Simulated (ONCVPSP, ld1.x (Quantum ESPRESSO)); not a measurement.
## Hardness and transferability of assorted potentials

Generated with ld1.x 7.5 (TM, RRKJ, ultrasoft, PAW), atompaw 4.2 or ONCVPSP 4.0.1. The cutoff is in Ry: for ld1.x and atompaw files where the sum of valence levels is converged to 10 mRy in a Bessel basis, for ONCV files where the hardest occupied wave has 1 mHa per electron of residual kinetic energy. The error is the largest all-electron minus pseudo excitation energy over each file’s own test configurations (ionisations up to +4, promotions, holes and added fractions of an electron), all of which were solved. The labels leave out finer settings (local radius, basis sizes, second energies), which also bear on the numbers. Spin-polarised tests are not counted. The rows are a selection from randomly drawn settings: files with unsolved tests, undetermined cutoffs or missed reference levels are left out.

A true bound ghost makes a file unfit for plane-wave use even where its test errors are small: the radial tests pick states by their node count and pass the ghost by.

| element | potential | cutoff (Ry) | largest error (meV) | bound ghosts |
| --- | --- | --- | --- | --- |
| Si | ONCV, revPBE, scalar-relativistic, rc 1.55/1.60 (sp), local smoothed, core correction yes, reference 3s2, qcut 3.4/5.4, projectors 3/2 | 29 | +107 | s |
| Si | ONCV, PBE, scalar-relativistic, rc 0.85/0.90/0.80 (spd), local d, core correction yes, reference 2s2 2p6 3s2 3p2, qcut 15.2/12.7/11.2, projectors 3/2/0 | 155 | +2.7 | none |
| La | ONCV, PBEsol, scalar-relativistic, rc 2.60/2.15/4.00/4.20 (spdf), local smoothed, core correction yes, reference 5s2 5p6 5d1 6s2, qcut 4.4/6.7/3.7/2.9, projectors 2/2/2/2 | 28 | +26 | none |
| Bi | TM, LDA (PZ), scalar-relativistic, rc 1.95/1.90 (sp), local s, core correction no, reference 6s2 6p3 | 30 | +412 | none |
| Am | ONCV, PW91, scalar-relativistic, rc 2.25/2.90/3.10/1.70 (spdf), local smoothed, core correction no, reference 5f7 6s2 6p6 7s1, qcut 5.7/4.4/2.8/8.3, projectors 2/2/2/2 | 67 | +100 | none |

(1) Fill in the row for Gd: ONCV, LDA (Perdew-Wang 92), scalar-relativistic, rc 2.15/1.80/2.15 (spd), local smoothed, core correction no, reference 5s2 5p6 5d1 6s1.75, qcut 5.8/4.3/4.4, projectors 3/2/2.

(2) Fill in the row for Ta: ONCV, PBE, fully relativistic, rc 1.55/1.30/2.60/0.60 (spdf), local smoothed, core correction yes, reference 4f14 5s2 5p6 5d3 6s1.5, qcut 6.3/7.3/7.3/29.7, projectors 2/2/2/2.

(3) Fill in the row for Po: ONCV, PBE, non-relativistic, rc 1.55/1.45/1.45 (spd), local d, core correction no, reference 5s2 5p6 5d10 6s2 6p4, qcut 7/10.2/10.2, projectors 2/2/0.

## Answers

(1) cutoff 26 Ry, largest error +5.2 meV, bound ghosts: none.

(2) cutoff 712 Ry, largest error -36 meV, bound ghosts: s, p3/2, d5/2, p1/2, f5/2.

(3) cutoff 69 Ry, largest error -19 meV, bound ghosts: none.

Run times: 8 timed runs behind this took 2.4 to 13 s of wall time each (median 5.4 s), on one thread (processor not recorded).
